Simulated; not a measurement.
All-electron atom: Cd in [Ar] 3d10 4s2 4p5 4d10 5s2 4f1 (not the ground configuration).

Method: Dirac Kohn-Sham, RPBE, spin-unpolarised, spherical densities, point nucleus; open shells fill j = l - 1/2 first; computed with a radial shooting solver on a logarithmic mesh with Libxc functionals.

Energy parts (eV):
| part | energy |
|---|---|
| total | -152213.092 |
| kinetic | 159623.593 |
| electron-nucleus | -368686.819 |
| Hartree | 61051.420 |
| exchange-correlation | -4201.285 |

Orbitals (lengths in bohr, moments of r in powers of bohr; r(90%) holds 90 % of the orbital's charge):
| orbital | occ. | eigenvalue (eV) | r(90%) | <r> | small-component weight |
|---|---|---|---|---|---|
| 1s1/2 | 2 | -26527.38 | 0.0546 | 0.03039 | 3.10e-02 |
| 2s1/2 | 2 | -3949.968 | 0.203 | 0.1312 | 6.51e-03 |
| 2p1/2 | 2 | -3677.796 | 0.182 | 0.1112 | 6.53e-03 |
| 2p3/2 | 4 | -3485.319 | 0.189 | 0.1164 | 6.25e-03 |
| 3s1/2 | 2 | -748.3613 | 0.527 | 0.3579 | 1.85e-03 |
| 3p1/2 | 2 | -639.3391 | 0.526 | 0.3493 | 1.79e-03 |
| 3p3/2 | 4 | -604.9515 | 0.542 | 0.3603 | 1.72e-03 |
| 3d3/2 | 4 | -412.2408 | 0.526 | 0.3325 | 1.60e-03 |
| 3d5/2 | 6 | -405.2525 | 0.531 | 0.3360 | 1.58e-03 |
| 4s1/2 | 2 | -119.2933 | 1.27 | 0.8743 | 4.82e-04 |
| 4p1/2 | 2 | -84.1365 | 1.37 | 0.9308 | 4.25e-04 |
| 4p3/2 | 3 | -78.2060 | 1.42 | 0.9604 | 4.04e-04 |
| 4d3/2 | 4 | -24.1004 | 1.89 | 1.206 | 2.64e-04 |
| 4d5/2 | 6 | -23.3355 | 1.92 | 1.222 | 2.59e-04 |
| 4f5/2 | 1 | -0.4448 | 23.6 | 17.05 | 8.98e-07 |
| 4f7/2 | 0 | -0.4448 | 23.6 | 17.05 | 8.98e-07 |
| 5s1/2 | 2 | -12.8082 | 3.75 | 2.534 | 6.31e-05 |
| 5p1/2 | 0 | -6.8338 | 4.86 | 3.210 | 3.81e-05 |
| 5p3/2 | 0 | -6.4437 | 5.03 | 3.327 | 3.54e-05 |
| 5d3/2 | 0 | -1.3003 | 13.2 | 7.983 | 6.50e-06 |
| 5d5/2 | 0 | -1.2898 | 13.3 | 8.074 | 6.39e-06 |
| 6s1/2 | 0 | -2.3335 | 10.8 | 7.203 | 1.03e-05 |

The highest occupied level is 4f5/2 at -0.445 eV. The configuration is held as typed, so some empty levels lie below it. The density falls to 0.001 e/bohr^3 at r = 4.04 bohr.

The calculation behind this needed 0.29 s of wall time on one thread (processor not recorded).
